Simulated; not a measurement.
Reaction (isomerisation): `[F][GeH2][CH2][SiH3]` → `C[SiH2][GeH2][F]`

Calculated with an electronic-structure code (gas phase, PBE0-D4/def2-TZVP geometries, no zero-point term in ΔE). CCSD(T)/CBS is the MP2 limit (def2-TZVPP, def2-QZVPP) plus CCSD(T) − MP2 in def2-TZVPP, frozen cores. Functionals use def2-TZVPP. B3LYP here is the variant with VWN-RPA as its local correlation; programs differ in this. For Ge outer-core shells are correlated without core-valence functions, which leaves a few kJ/mol of doubt a bond. Scalar relativity is left out up to krypton. One conformer a species, not always the lowest.

| level | ΔE (kJ/mol) |
| --- | --- |
| PBE-D4 | -26.9 |
| PBE0-D4 | -22.6 |
| ωB97X-V | -14.8 |
| B3LYP | -22.2 |
| CCSD/def2-TZVPP | -9.4 |
| HF/def2-QZVPP | -9.2 |
| MP2/def2-QZVPP | -5.8 |
| MP2/CBS(def2) | -6.6 |

What does CCSD(T)/CBS give? (An estimate is asked.)

Computed: -11.0 kJ/mol. The listed levels differ from it by -15.9, -11.6, -3.8, -11.2, 1.6, 1.8, 5.2, 4.4 kJ/mol.

Largest T1 diagnostic among the species: 0.012.

From PBE to PBE0 (25 % exact exchange), in def2-TZVPP and without D4, ΔE moves by +4.6 kJ/mol.

CCSD(T)/CBS has its own doubt, a few kJ/mol and more with outer-core shells, so smaller differences from it don't rank the levels.

Wall-clock times of runs on species here (11 atoms): PBE-D4/def2-TZVPP single point (2 runs), 1.4 to 2.3 s each; wB97X-V/def2-TZVPP single point (2 runs), 4 to 7.5 s each; PBE0-D4/def2-TZVP relaxation (2 runs), 27 to 41 s each; PBE0-D4/def2-TZVP vibrational analysis, 2.4 min. They ran on 4 threads of Arm Neoverse V2 or Intel Xeon 6975P-C (where recorded). Some hosts were shared, and the program was a development build.
